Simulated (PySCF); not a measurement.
## CH12GeO2Si3

The system: CH12GeO2Si3, a molecule; neutral, singlet. The structure, one conformer, was relaxed in the gas phase by PBE0-D3(BJ)/def2-SVP. No frequency run checks that it is a minimum.

SMILES: [CH3][Ge]([SiH3])([O][SiH3])[O][SiH3]

```xyz
19

Ge   -0.031   -0.761   -0.142
Si    0.633   -2.858    0.763
O    -1.243   -0.092    0.978
Si   -1.717    1.405    1.509
O     1.397    0.301   -0.050
Si    1.834    1.850   -0.439
C    -0.767   -0.657   -1.934
H    -0.529   -3.797    0.743
H     1.093   -2.653    2.167
H     1.741   -3.431   -0.058
H    -0.847    1.885    2.624
H    -3.125    1.310    1.993
H    -1.653    2.407    0.396
H     1.364    2.812    0.605
H     1.243    2.260   -1.753
H     3.321    1.917   -0.533
H    -0.042   -1.036   -2.669
H    -1.688   -1.255   -1.995
H    -1.006    0.389   -2.175
```
Atoms count from 1 in this order.

Shieldings: GIAO PBE0/pcSseg-1. Shifts are against computed references at the same level: C TMS (σ 184.4 ppm), H TMS (σ 31.27 ppm), Si TMS (σ 352.0 ppm). Core levels by delta-SCF with SCAN, pcX-2 on the ionised atom and pcseg-1 elsewhere, spin-free X2C (2p3/2 is the spin-free 2p value less a third of a first-order spin-orbit splitting); from the vacuum level, for chosen atoms.

(1) Give the shieldings and core levels atom by atom.

(2) Which of Si2, Si4 holds its core electrons tightest, and by how much against the loosest?

(3) By CAM-B3LYP/def2-SVPD (TDDFT singlets, Tamm-Dancoff triplets, ionisation by delta-SCF), where does absorption start, and what does vertical ionisation take?

Answers

(1) 
| atoms | bonded to | σ (ppm) | δ (ppm) | core level (eV) |
| --- | --- | --- | --- | --- |
| Ge1 | 1 C + 2 O + 1 Si | 1233.7 | - | - |
| Si2 | 1 Ge + 3 H | 454.4 | -102.4 | 2p3/2 106.73 |
| O3 | 1 Ge + 1 Si | 283.5 | - | 1s 537.04 |
| Si4 | 1 O + 3 H | 389.5 | -37.5 | 2p3/2 107.11 |
| O5 | 1 Ge + 1 Si | 283.9 | - | 1s 537.09 |
| Si6 | 1 O + 3 H | 390.2 | -38.2 | - |
| C7 | 1 Ge + 3 H | 180.1 | 4.3 | 1s 290.38 |
| H8 H9 H10 | 1 Si | 27.69 | 3.58 | - |
| H11 H12 H13 | 1 Si | 26.20 | 5.06 | - |
| H14 H15 H16 | 1 Si | 26.15 | 5.11 | - |
| H17 H18 H19 | 1 C | 30.64 | 0.63 | - |

Values are those of this one static structure, with the three H of a rotating XH3 group averaged; atoms that internal rotation interchanges would show their mean in an NMR spectrum.

(2) Si4 (bonded to 1 O + 3 H), by 0.38 eV over Si2 (bonded to 1 Ge + 3 H).

(3) The lowest singlet lies at 6.84 eV (f 0.021), the strongest of the first 6 at 7.13 eV (f 0.094), the lowest triplet at 6.32 eV; vertical ionisation takes 9.72 eV.

Shieldings and excitations lack spin-orbit coupling, which matters at and next to atoms heavier than Zn.

The 3 runs behind this took 10 min in all, one thread each of Arm Neoverse V2 on a shared host, launched as `OMP_NUM_THREADS=1 python cluster_run.py task.json out`.
